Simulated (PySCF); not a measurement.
Input for PySCF:
```python
from pyscf import gto, scf, dft

mol = gto.M(
    atom='''
C    -1.207377    0.056794   -0.230993
C     0.081500    0.013767    0.430609
C     1.302481   -0.083351   -0.145216
H    -1.908442   -0.686376    0.179113
H    -1.709981    0.994704    0.056104
H    -1.146675   -0.073392   -1.309582
H     0.044181    0.067426    1.523030
H     1.501393    0.265641   -1.154352
H     2.159903   -0.491264    0.379285
''',
    basis='sto-3g',
    charge=1,
    spin=1,
    verbose=4,
)

mf = dft.UKS(mol)
mf.xc = 'wb97x'
mf.grids.atom_grid = (99, 590)
mf.grids.prune = None
mf.kernel()
```

Problem. Predict the <S^2> from WB97X/STO-3G in PySCF.

Solution. 0.754

Problem. What number of basis functions does WB97X/STO-3G give?

Solution. 21

Problem. What is the computed total energy (WB97X/STO-3G)?

Solution. -116.143224 Ha

Problem. Estimate the Mulliken (on the basis functions themselves) charges in atom order that WB97X/STO-3G returns for this input.

Solution. C1 -0.24, C2 0.11, C3 0.01, H4 0.18, H5 0.19, H6 0.15, H7 0.20, H8 0.20, H9 0.20

Problem. Give the HOMO energy at the level WB97X/STO-3G.

Solution. -17.31 eV

Problem. Estimate the nuclear repulsion energy that WB97X/STO-3G returns for this input.

Solution. 70.9081 Eh

These values belong to the state on which the SCF converged, which isn't shown to be the lowest.
